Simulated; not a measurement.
A set of 12 reactions (isomerisation), with CCSD(T)/CBS values in kJ/mol:

```tsv
reaction	ΔE
`C=C([SiH3])NBF` → `B[SiH](F)CC=N`	158.8
`C[SiH2]C(=S)S` → `CC1(S)[SiH2]S1`	-5.2
`OC#CO` → `O=CC=O`	-186.8
`ClB1NCO1` → `N=CB(O)Cl`	17.5
`O[SiH2][Si](O)(F)F` → `O[SiH](O)[SiH](F)F`	19.1
`COCC=S` → `OC1CCS1`	-66.8
`O=C1CO1` → `O=CC=O`	-39.1
`CC1B[SiH2]S1` → `BSC(=C)[SiH3]`	-6.9
`C/C(C=S)=C/N` → `C#CC(C)(N)S`	108.7
`OC1=NC[SiH2]1` → `O=C/N=C\[SiH3]`	17.6
`O[SiH](F)N[Si](O)(F)F` → `O[SiH](O)N[Si](F)(F)F`	5.8
`FC1=C([SiH3])N1` → `FC1=N[SiH2]C1`	-324.2
```

Program: an electronic-structure code. Geometries: PBE0-D4/def2-TZVP. ΔE: electronic, gas phase. CCSD(T)/CBS adds triple-zeta CCSD(T) − MP2 to the extrapolated MP2 energy (def2 sets, frozen cores). This one scheme is used for every species. Double bonds are as drawn, so ΔE can hold a change between cis and trans. DFT in def2-TZVPP. B3LYP here is the variant with VWN-RPA as its local correlation; programs differ in this. One conformer a species, not always the lowest.

(1) Give the mean, mean absolute and largest difference (level minus CCSD(T)/CBS, kJ/mol) for: PBE-D4, B3LYP-D4, ωB97X-V, ωB97M-V, PBE, PBE0, B3LYP, MP2/def2-TZVPP, SCS-MP2/def2-TZVPP, CCSD/def2-TZVPP, MP2/def2-QZVPP, SCS-MP2/def2-QZVPP, HF/CBS(def2), MP2/CBS(def2). (Best estimate.)

The largest T1 diagnostic in the set is 0.017, for `O=C/N=C\[SiH3]` (customary mark 0.02).

CCSD(T)/CBS is a level of theory with its own doubt, and the functionals carry their triple-zeta basis error, so these figures describe this set and don't rank the functionals.

Results:

(1) The calculation gave: 
```
             level  mean  mean absolute  largest
            PBE-D4   9.9           10.7     46.6
          B3LYP-D4   4.0           10.4     33.4
           ωB97X-V   1.1            6.6     14.1
           ωB97M-V   1.8            3.8      7.8
               PBE  10.5           11.0     48.5
              PBE0   8.7           11.3     37.3
             B3LYP   5.2           11.2     36.7
    MP2/def2-TZVPP   1.2            4.6     11.3
SCS-MP2/def2-TZVPP  -2.2            3.6    -10.1
   CCSD/def2-TZVPP  -1.9            3.5     -6.9
    MP2/def2-QZVPP   1.4            5.6     11.2
SCS-MP2/def2-QZVPP  -1.9            2.4     -8.5
      HF/CBS(def2)  -6.9           13.1    -31.5
     MP2/CBS(def2)   1.7            6.7     11.7
```

Wall times of runs on species here (6 to 13 atoms): PBE-D4/def2-TZVPP single point (23 runs), 0.45 to 6 s each on 2 to 4 threads, plus one NVIDIA H100 GPU for 2 of the runs; B97M-V/def2-TZVPP single point (10 runs), 1.1 to 14 s each on 2 to 4 threads, plus one NVIDIA H100 GPU for one of the runs; PBE0-D4/def2-TZVP relaxation (23 runs), 2.5 s to 1.9 min each on 2 to 4 threads, plus one NVIDIA H100 GPU for 3 of the runs; CCSD(T)/def2-TZVPP single point (23 runs), 4 s to 22 min each on 2 to 4 threads, plus one NVIDIA H100 GPU for 3 of the runs. They ran on various AMD EPYC, Arm Neoverse and Intel Xeon processors (where recorded). Some hosts and some GPUs were shared, and the program was a development build.
